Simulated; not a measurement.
Basis sets compared for tetracene, `c1ccc2cc3cc4ccccc4cc3cc2c1`. Total charge 0; singlet. Geometry PBE-D4/def2-SVP. The program on 8 threads of Intel Xeon Platinum 8259CL on a shared host; times are rough, and most runs start from earlier orbitals.

Cartesian coordinates in Å:
```
C -1.048 -1.854 4.486
C 0.369 -1.717 4.645
C 1.143 -1.218 3.618
C 0.551 -0.826 2.370
C 1.313 -0.316 1.309
C 0.722 0.070 0.081
C 1.484 0.586 -0.995
C 0.892 0.965 -2.208
C 1.657 1.490 -3.303
C 1.048 1.855 -4.485
C -0.369 1.718 -4.645
C -1.143 1.218 -3.618
C -0.551 0.825 -2.370
C -1.313 0.315 -1.309
C -0.722 -0.071 -0.081
C -1.484 -0.587 0.995
C -0.892 -0.966 2.208
C -1.658 -1.489 3.304
H -1.650 -2.254 5.316
H 0.838 -2.013 5.596
H 2.232 -1.112 3.738
H 2.403 -0.210 1.431
H 2.574 0.692 -0.873
H 2.747 1.595 -3.179
H 1.649 2.256 -5.316
H -0.838 2.014 -5.595
H -2.232 1.111 -3.738
H -2.403 0.209 -1.432
H -2.574 -0.692 0.872
H -2.747 -1.594 3.179
```

Single mean-field runs in def2-TZVP are fitted with def2-universal-jkfit.

Binding counts from free atoms (C triplet, H doublet) in the same basis, without a counterpoise term.

```tsv
level	functions	energy (Eh)	HOMO (eV)	LUMO (eV)	binding per atom (eV)	wall time
PBE-D4/def2-SVP	312	-691.8388	-4.59	-2.97	5.74	4.7 s
PBE0-D4/def2-SVP	312	-691.8954	-5.31	-2.36	5.62	9 s
```

Q: Estimate the rows for PBE-D4/def2-TZVP, PBE0-D4/def2-TZVP.

A: 
```
            level  functions  energy (Eh)  HOMO (eV)  LUMO (eV)  binding per atom (eV)  wall time
 PBE-D4/def2-TZVP        630    -692.5548      -4.64      -3.04                   5.65       11 s
PBE0-D4/def2-TZVP        630    -692.6051      -5.32      -2.39                   5.53       23 s
```
